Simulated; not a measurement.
Spin polarisation of the 4f2 shell in the cerium ion Ce2+. Start: [Xe] 4f(up 1, down 1); electrons of 4f are moved from spin down to spin up, other shells keep equal spins. Calculated with a radial shooting solver on a logarithmic mesh with Libxc functionals: scalar-relativistic Kohn-Sham, r2SCAN, spin-polarised, spherical densities, finite nucleus; meta-GGA in the generalised Kohn-Sham scheme; Fermi nuclear charge, rms radius of each element as measured or else 0.836 A^(1/3) + 0.57 fm. Estimate the energy gained and the exchange splitting at a moment of 2 Bohr magnetons.

Answer. At moment 2 the spin-polarisation energy is -0.846 eV and the 4f exchange splitting 1.694 eV, that is 0.847 eV per Bohr magneton; E = -I m^2/4 would give I = 0.846 eV.

Cost: of two timed runs behind this, the shorter took 0.2 s of wall time and the longer 0.22 s, on one thread (processor not recorded).
